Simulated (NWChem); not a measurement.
System: AlH₅O₂; SMILES of its parts O.[OH][AlH2]

Here is an NWChem input.

```
start job
memory heap 200 mb stack 900 mb global 1100 mb
geometry units angstroms noautoz
  Al     0.742039     0.117364     0.041539
  H      1.574341    -0.258917    -1.268479
  H      1.463687     0.451358     1.421042
  O     -0.849451     0.829251    -0.222584
  H     -1.152194     1.684710     0.083471
  O     -0.366361    -1.541359     0.260078
  H     -1.164910    -0.984857     0.094748
  H     -0.303307    -2.181803    -0.460489
end
basis spherical
  * library 6-31g*
end
dft
  xc b3lyp
  iterations 150
  vectors input atomic output neutral.movecs
end
task dft energy
charge 1
dft
  odft
  mult 2
  vectors input atomic output cation.movecs
end
task dft energy
```

Parts of the log:

```
             Northwest Computational Chemistry Package (NWChem) 7.3.0
             --------------------------------------------------------

 C1  symmetry detected

                             Geometry "geometry" -> ""
                             -------------------------

 Output coordinates in angstroms (scale by  1.889725989 to convert to a.u.)

  No.       Tag          Charge          X              Y              Z
 ---- ---------------- ---------- -------------- -------------- --------------
    1 Al                  13.0000     0.73341530     0.27527106     0.00232557
    2 H                    1.0000     1.46301293     0.07860435    -1.40461105
    3 H                    1.0000     1.55830405     0.42609444     1.35590128
    4 O                    8.0000    -0.86865025     1.01046055    -0.04528607
    5 H                    1.0000    -1.14205133     1.81682557     0.39307497
    6 O                    8.0000    -0.36642918    -1.40153466     0.08192798
    7 H                    1.0000    -1.17142640    -0.83075285     0.05198486
    8 H                    1.0000    -0.36160262    -1.94070240    -0.71971781

 Effective nuclear repulsion energy (a.u.)     115.3404054119

                                 NWChem DFT Module
                                 -----------------

 Summary of "ao basis" -> "ao basis" (spherical)
 ------------------------------------------------------------------------------
       Tag                 Description            Shells   Functions and Types
 ---------------- ------------------------------  ------  ---------------------
 Al                          6-31g*                  8       18   4s3p1d
 H                           6-31g*                  2        2   2s
 O                           6-31g*                  6       14   3s2p1d

            General Information
            -------------------
          SCF calculation type: DFT
          Wavefunction type:  closed shell.
          No. of atoms     :     8
          No. of electrons :    34
           Alpha electrons :    17
            Beta electrons :    17
          Charge           :     0
          Spin multiplicity:     1
          Use of symmetry is: off; symmetry adaption is: off
          Maximum number of iterations: 150
          AO basis - number of functions:    56
                     number of shells:    30
          Convergence on energy requested:  1.00D-06
          Convergence on density requested:  1.00D-05
          Convergence on gradient requested:  5.00D-04

              XC Information
              --------------
                         B3LYP Method XC Potential
                     Hartree-Fock (Exact) Exchange  0.200
                        Slater Exchange Functional  0.800 local
                    Becke 1988 Exchange Functional  0.720 non-local
              Lee-Yang-Parr Correlation Functional  0.810
                  VWN I RPA Correlation Functional  0.190 local

             Grid Information
             ----------------
          Grid used for XC integration:  medium
          Radial quadrature: Mura-Knowles
          Angular quadrature: Lebedev.
          Tag              B.-S. Rad. Rad. Pts. Rad. Cut. Ang. Pts.
          ---              ---------- --------- --------- ---------
          Al                  1.25       88           8.0       590
          H                   0.35       45          10.0       434
          O                   0.60       49           9.0       434
          Grid pruning is: on
          Number of quadrature shells:   411
          Spatial weights used:  Erf1

      Superposition of Atomic Density Guess
      -------------------------------------

 Sum of atomic energies:        -393.85851786

      Non-variational initial energy
      ------------------------------

 Total energy =    -394.555889
 1-e energy   =    -774.054333
 2-e energy   =     264.158038
 HOMO         =      -0.348534
 LUMO         =       0.037179

   convergence    iter        energy       DeltaE   RMS-Dens  Diis-err
 ---------------- ----- ----------------- --------- --------- ---------
 d= 0,ls=0.0,diis     1   -395.8574209108 -5.11D+02  2.04D-02  6.93D-01
 d= 0,ls=0.0,diis     2   -395.7960402629  6.14D-02  1.25D-02  1.40D+00
 d= 0,ls=0.0,diis     3   -395.9288898347 -1.33D-01  1.89D-03  3.11D-02
 d= 0,ls=0.0,diis     4   -395.9313745448 -2.48D-03  6.88D-04  5.68D-03
 d= 0,ls=0.0,diis     5   -395.9318670623 -4.93D-04  1.32D-04  2.91D-04
  Resetting Diis
 d= 0,ls=0.0,diis     6   -395.9318935833 -2.65D-05  1.80D-05  7.42D-07
 d= 0,ls=0.0,diis     7   -395.9318936815 -9.81D-08  5.96D-06  6.24D-08

         Total DFT energy =     -395.931893681462
      One electron energy =     -777.343284236048
           Coulomb energy =      303.878885496778
    Exchange-Corr. energy =      -37.807900354062
 Nuclear repulsion energy =      115.340405411871

 Numeric. integr. density =       33.999992611893

                       DFT Final Molecular Orbital Analysis
                       ------------------------------------

 Vector   15  Occ=2.000000D+00  E=-3.093447D-01
              MO Center= -1.1D-01,  6.7D-01, -4.3D-01, r^2= 2.4D+00
   Bfn.  Coefficient  Atom+Function         Bfn.  Coefficient  Atom+Function
  ----- ------------  ---------------      ----- ------------  ---------------
    27      0.421279  4 O  pz                31      0.314746  4 O  pz
    25      0.221298  4 O  px                 9      0.200921  1 Al pz
    19     -0.183532  2 H  s                  7     -0.153513  1 Al px
    29      0.153128  4 O  px                20     -0.150242  2 H  s
    13      0.113589  1 Al pz                26     -0.110157  4 O  py

 Vector   16  Occ=2.000000D+00  E=-3.006942D-01
              MO Center= -2.6D-01,  7.1D-01,  2.2D-01, r^2= 2.4D+00
   Bfn.  Coefficient  Atom+Function         Bfn.  Coefficient  Atom+Function
  ----- ------------  ---------------      ----- ------------  ---------------
    25      0.393069  4 O  px                26      0.288316  4 O  py
    29      0.288187  4 O  px                30      0.231724  4 O  py
    27     -0.186699  4 O  pz                22     -0.165365  3 H  s
    21     -0.153932  3 H  s                  7     -0.150618  1 Al px
    31     -0.142878  4 O  pz                44      0.131929  6 O  s

 Vector   17  Occ=2.000000D+00  E=-2.604435D-01
              MO Center=  8.2D-01,  4.2D-01, -2.2D-02, r^2= 3.2D+00
   Bfn.  Coefficient  Atom+Function         Bfn.  Coefficient  Atom+Function
  ----- ------------  ---------------      ----- ------------  ---------------
    20      0.309911  2 H  s                 27      0.309322  4 O  pz
    22     -0.300722  3 H  s                 31      0.252424  4 O  pz
     9     -0.241970  1 Al pz                21     -0.215820  3 H  s
    19      0.211769  2 H  s                  5      0.111152  1 Al pz
    26     -0.108252  4 O  py                30     -0.088996  4 O  py

 Vector   18  Occ=0.000000D+00  E= 4.312773D-03
              MO Center=  4.3D-01, -5.5D-01, -2.7D-01, r^2= 5.8D+00
   Bfn.  Coefficient  Atom+Function         Bfn.  Coefficient  Atom+Function
  ----- ------------  ---------------      ----- ------------  ---------------
    12      0.728988  1 Al py                44      0.696689  6 O  s
    56     -0.518021  8 H  s                 11      0.287423  1 Al px
    10     -0.265892  1 Al s                  8      0.193909  1 Al py
    47     -0.175111  6 O  pz                40      0.158602  6 O  s
    43     -0.132783  6 O  pz                30     -0.118488  4 O  py

 Vector   19  Occ=0.000000D+00  E= 2.323794D-02
              MO Center= -2.5D-02,  6.2D-01, -3.0D-02, r^2= 5.9D+00
   Bfn.  Coefficient  Atom+Function         Bfn.  Coefficient  Atom+Function
  ----- ------------  ---------------      ----- ------------  ---------------
    10      0.617445  1 Al s                 11     -0.609329  1 Al px
    28     -0.605433  4 O  s                 12      0.497244  1 Al py
    56      0.436679  8 H  s                 44     -0.413723  6 O  s
    38      0.214783  5 H  s                 54      0.162256  7 H  s
     8      0.151824  1 Al py                47      0.147854  6 O  pz

 Vector   20  Occ=0.000000D+00  E= 7.586133D-02
              MO Center=  1.4D+00,  8.3D-02, -2.1D-01, r^2= 6.3D+00
   Bfn.  Coefficient  Atom+Function         Bfn.  Coefficient  Atom+Function
  ----- ------------  ---------------      ----- ------------  ---------------
    11      1.059034  1 Al px                56      0.659672  8 H  s
    20     -0.646110  2 H  s                 10      0.601028  1 Al s
    54      0.460978  7 H  s                 44     -0.444425  6 O  s
    22     -0.427688  3 H  s                 13     -0.331491  1 Al pz
    47      0.223829  6 O  pz                28      0.169960  4 O  s

     Multipole analysis of the density
     ---------------------------------

     L   x y z        total         alpha         beta         nuclear
     -   - - -        -----         -----         ----         -------
     0   0 0 0     -0.000000    -17.000000    -17.000000     34.000000

     1   1 0 0     -0.883958     -0.441979     -0.441979      0.000000
     1   0 1 0     -0.524700     -0.262350     -0.262350      0.000000
     1   0 0 1     -0.181568     -0.090784     -0.090784      0.000000

     2   2 0 0    -20.397843    -48.550829    -48.550829     76.703814
     2   1 1 0      0.475161      0.076597      0.076597      0.321967
     2   1 0 1     -0.409109     -0.035098     -0.035098     -0.338914
     2   0 2 0    -14.096051    -65.636281    -65.636281    117.176511
     2   0 1 1      3.250107     -0.622393     -0.622393      4.494892
     2   0 0 2    -21.729557    -19.001054    -19.001054     16.272551

                                 NWChem DFT Module
                                 -----------------

[...]
```

Level: B3LYP/6-31G* (spherical d), vertical spin-unrestricted ions. Coordinates come from a PBE0/def2-SVP optimisation. B3LYP is NWChem's, with the RPA form of VWN correlation.
